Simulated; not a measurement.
Reactions of `[CH3][Ge]([F])([SiH3])[Cl]`.

Gas-phase electronic energies from the program, PBE0-D4/def2-TZVP geometries. CCSD(T)/CBS adds triple-zeta CCSD(T) − MP2 to the extrapolated MP2 energy (def2 sets, frozen cores). This one scheme is used for every species. DFT in def2-TZVPP. Elements past krypton have def2 core potentials. For Ge, In, Sb, Se outer-core shells are correlated without core-valence functions, which leaves a few kJ/mol of doubt a bond. Scalar relativity is left out up to krypton. One conformer a species, not always the lowest.

```
                                                                                     reaction  r2SCAN-D4 (kcal/mol)  CCSD(T)/CBS(def2) (kcal/mol)
                           `[CH3][Ge]([F])([SiH3])[Cl]` + H₂ → `[CH3][GeH]([SiH3])[Cl]` + H–F                  14.7                          11.4
                 `[CH3][Ge]([F])([SiH3])[Cl]` + `N#CO` → `N#CO[SiH3]` + `[CH3][GeH]([F])[Cl]`                 -16.2                         -17.6
`[CH3][Ge]([F])([SiH3])[Cl]` + `[OH][GeH2][F]` → `[F][GeH2][O][SiH3]` + `[CH3][GeH]([F])[Cl]`                 -17.9                         -19.4
             `[CH3][Ge]([F])([SiH3])[Cl]` + `COC=S` → `[CH3][GeH]([F])[Cl]` + `COC([SiH3])=S`                   8.2                           7.6
                                   `[CH3][Ge]([F])([SiH3])[Cl]` → `[CH3][Ge][F]` + `[SiH3]Cl`                  31.1                          27.4
  `[CH3][Ge]([F])([SiH3])[Cl]` + `[NH2][InH2]` → `[SiH3][InH2]` + `[CH3][Ge]([NH2])([F])[Cl]`                  -3.5                          -2.6
`[CH3][Ge]([F])([SiH3])[Cl]` + `N[SiH2]OBF` → `[CH3][Ge]([NH2])([F])[Cl]` + `FBO[SiH2][SiH3]`                  14.8                          15.3
        `[CH3][Ge]([F])([SiH3])[Cl]` + `C#C[Se]C` → `C[Se][Ge]([CH3])([F])[Cl]` + `C#C[SiH3]`                 -25.8                         -27.2
         `[CH3][Ge]([F])([SiH3])[Cl]` + `COC(C)Cl` → `[CH3][GeH]([SiH3])[Cl]` + `COC(C)(F)Cl`                  31.0                          31.9
      `[CH3][Ge]([F])([SiH3])[Cl]` + `[OH][SbH2]` → `[SiH3][O][SbH2]` + `[CH3][GeH]([F])[Cl]`                 -17.7                         -19.3
```

Largest T1 diagnostic: 0.017, for `COC([SiH3])=S`.

Wall times of runs on species here (2 to 12 atoms): PBE0-D4/def2-TZVPP single point (25 runs), 0.05 to 17 s each on 2 to 4 threads, plus one NVIDIA H100 GPU for 2 of the runs; PBE0-D4/def2-TZVP vibrational analysis (22 runs), 0.15 s to 8.4 min each on 2 to 4 threads, plus one NVIDIA H100 GPU for one of the runs. They ran on various AMD EPYC, Arm Neoverse and Intel Xeon processors (where recorded). Some hosts and some GPUs were shared, so the times are rough. The program was a development build.
